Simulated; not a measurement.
Pulling on the Ga1–H2 bond in CH5GaO (SMILES [CH3][GaH][OH]) (multiplicity 1 held, fragments rigid). Energies count from the point at 1.570 Å.
Geometry at that point (charge 0, multiplicity 1):
```xyz
8

Ga    -0.20388    -0.20088    -0.18795
H     -1.12407    -1.18157    -0.99864
C      0.23368     1.68485    -0.52350
H      0.71008     1.79959    -1.49874
H      0.90793     2.05497     0.24752
H     -0.67240     2.29333    -0.52679
O      0.58916    -0.88060     1.28534
H      0.38328    -1.80339     1.46126
```

| level | energy at R = 5.025 Å (kcal/mol) | cost |
|---|---|---|
| R-HF/cc-pVDZ | 155.49 | - |
| U-HF/cc-pVDZ | 64.58 | - |
| R-MP2/cc-pVDZ | 110.32 | - |
| U-MP2/cc-pVDZ | 77.04 | - |
| R-SCS-MP2/cc-pVDZ | 103.12 | - |
| U-SCS-MP2/cc-pVDZ | 79.57 | - |
| R-CCSD/cc-pVDZ | 90.95 | - |
| U-CCSD/cc-pVDZ | 80.09 | - |
| R-CCSD(T)/cc-pVDZ | 68.73 | - |
| U-CCSD(T)/cc-pVDZ | 79.90 | - |
| CASSCF(2,2)/cc-pVDZ | 74.51 | - |
| SC-NEVPT2 on CASSCF(2,2)/cc-pVDZ | 76.17 | ×1 |
| FIC-NEVPT4(SD) on CASSCF(2,2)/cc-pVDZ | 79.95 | ×1 |
| FIC-MRCISD+Q on CASSCF(2,2)/cc-pVDZ | 80.71 | ×1 |

The rows run from 64.58 (U-HF/cc-pVDZ) to 155.49 kcal/mol (R-HF/cc-pVDZ). In cc-pVDZ the value moves R-HF 155.49, R-MP2 110.32, R-CCSD 90.95, R-CCSD(T) 68.73, a shift of -86.76 from R-HF to R-CCSD(T). At this distance restricted coupled cluster breaks down: R-CCSD ends too high and R-CCSD(T) falls too low (U-CCSD(T) gives 79.90 and FIC-MRCISD+Q 80.71 kcal/mol), which is a failure of the method on a closed-shell reference and not the bond's true energy.

R- and RO- levels are restricted; in cc, def2 and unpolarised 6-31G sets they are followed outwards from rest. Unrestricted levels (U-) break spin symmetry where that is lower. Active spaces are followed from a long bond inwards. Curves can end on different states.

Frozen-core correlation. Filled d and f shells under p-block atoms count as core.

Doubts at one or more of the structures used: a restricted determinant that unrestricted orbitals would lower (R-HF/cc-pVDZ, R-MP2/cc-pVDZ, R-SCS-MP2/cc-pVDZ, R-CCSD/cc-pVDZ, R-CCSD(T)/cc-pVDZ); a spin-contaminated determinant (U-HF/cc-pVDZ, U-MP2/cc-pVDZ, U-SCS-MP2/cc-pVDZ, U-CCSD/cc-pVDZ, U-CCSD(T)/cc-pVDZ); other coupled-cluster roots lie near (R-CCSD/cc-pVDZ, R-CCSD(T)/cc-pVDZ); T1 above 0.05 (R-CCSD/cc-pVDZ, R-CCSD(T)/cc-pVDZ).

Run with Gaussian orbitals.

Costs are rough ratios of core time to FIC-NEVPT4(SD) on CASSCF(2,2)/cc-pVDZ (about 5 s over the structures, on one shared machine); a dash marks a level with no comparable run of its own.
